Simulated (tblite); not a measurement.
All values are computed: GFN2-xTB (tblite) harmonic vibrations without scaling, gas phase. Errors from tens to a few hundred cm⁻¹ against measured bands are possible. Modes of hydrogen on phosphorus and silicon can be 10 to 20 % off. One conformer each. Thermal functions are those of the rigid rotor and harmonic oscillator, without mixing of conformers.

Question: Order these by their zero-point energy, highest first (kJ/mol).
A. `CN1C=CN(C)P1`
B. `C1C2CC3CC1CC(C2)C3`
C. `C=C(C)[SiH]1N[SiH2]N1`
D. `O=C1CC[PH](=S)CC1`
E. `N([SiH3])(NC)CC`

Answer: B (631.5), E (390.0), D (342.2), A (331.6), C (326.7).

```json
{"SMILES": "C1C2CC3CC1CC(C2)C3", "atoms": "26", "mass (u)": "136.13", "symmetry number": "12", "modes under 300 cm⁻¹": "0", "ZPE (kJ/mol)": "631.5", "S translation (J/(mol K))": "170.1", "S rotation": "98.8", "S vibration": "52.7", "S": "321.6", "Cp": "143.7"}
{"SMILES": "CCN([SiH3])NC", "atoms": "18", "mass (u)": "104.08", "symmetry number": "1", "modes under 300 cm⁻¹": "7", "ZPE (kJ/mol)": "390.0", "S translation (J/(mol K))": "166.8", "S rotation": "115.9", "S vibration": "105.8", "S": "388.4", "Cp": "146.2"}
{"SMILES": "O=C1CC[PH](=S)CC1", "atoms": "17", "mass (u)": "148.01", "symmetry number": "1", "modes under 300 cm⁻¹": "5", "ZPE (kJ/mol)": "342.2", "S translation (J/(mol K))": "171.2", "S rotation": "122.3", "S vibration": "89.4", "S": "382.9", "Cp": "141.5"}
{"SMILES": "CN1C=CN(C)P1", "atoms": "16", "mass (u)": "116.05", "symmetry number": "1", "modes under 300 cm⁻¹": "6", "ZPE (kJ/mol)": "331.6", "S translation (J/(mol K))": "168.1", "S rotation": "116.0", "S vibration": "89.3", "S": "373.5", "Cp": "132.5"}
{"SMILES": "C=C(C)[SiH]1N[SiH2]N1", "atoms": "17", "mass (u)": "130.04", "symmetry number": "1", "modes under 300 cm⁻¹": "7", "ZPE (kJ/mol)": "326.7", "S translation (J/(mol K))": "169.6", "S rotation": "119.7", "S vibration": "132.2", "S": "421.5", "Cp": "169.0"}
```

Entropies and Cp are for 298.15 K and 1 bar.

Cost: 4 of the runs behind this (GFN2-xTB harmonic vibrations; inputs of 16 to 18 atoms) took 0.37 to 1 s of wall time each, on one thread of various Arm Neoverse and Intel Xeon processors. The hosts were shared with other jobs, which can slow a run.
